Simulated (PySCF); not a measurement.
# Unknown compound

An unknown has the formula C7H9Cl. Its calculated NMR data are:

1H NMR (300 MHz, computed): δ 1.65 (m, 6H), 1.17 (m, 3H).

13C{1H} NMR (computed): δ 66.1, 44.7 (3C), 15.4 (3C).

- PBE0/pcSseg-1 with gauge-including orbitals
- structure optimised with GFN2-xTB
- code: PySCF
- averaged over atoms made equivalent by symmetry, fast rotation or ring inversion, single conformer, no relativistic terms, isolated molecule

δ = σ(ref) − σ, references computed at the same level: 1H and 13C vs TMS.

**Question.** Which candidate is it?
A. ClCC1=CC=CCC1
B. CC1=CC(Cl)=CCC1
C. Cl[C@]12C[C@@H]3[C@H](C1)[C@@H]3C2

**Answer.** C. 

Rings plus π bonds: 3 (3 rings in the answer). 3 carbon signals for 7 carbons: some carbons are equivalent by symmetry or fast rotation. Carbon types of the structure: 1 × C, 3 × CH, 3 × CH2, which accounts for all hydrogens. δC 66.1: fully substituted sp3 carbon bonded to Cl; pulled downfield by the heteroatom. δC 44.7: sp3 CH2 in a ring; saturated and bonded to C and H only. δC 15.4: three-membered-ring carbon; carbons of three-membered rings are unusually shielded. δH 1.65: hydrogen on an sp3 CH2 in a ring. δH 1.17: hydrogen on a three-membered-ring carbon; cyclopropane-type protons are shielded by the ring.

The others: CC1=CC(Cl)=CCC1 would give 7 carbon signals, not 3; ClCC1=CC=CCC1 would give 7 carbon signals, not 3.

Carbons that carry Cl, above all several Cl atoms, come out too deshielded, partly because spin–orbit coupling is missing. Shifts are as computed. Against solution values, carbons near 30 ppm lie about +3 ppm off and those near 130 ppm about +5 ppm; carbons on Cl a further +6 ppm. Of 1211 compounds with measured shifts, 218 miss one by over three times the rms of a fit or turn the order of signals round; such compounds aren't used in these exercises. No couplings were computed; multiplicities are counted from neighbouring protons, with m where these are inequivalent, close in shift, in a saturated or five-membered ring or joined by F or P, and br s for small geminal =CH2 splittings.

Cost: 3 timed runs behind this (PBE0/pcSseg-1 NMR shielding; inputs of 17 atoms) took 26 to 45 s of wall time each, on one thread of Arm Neoverse N1 (where recorded). Some hosts were shared, so the times are rough.
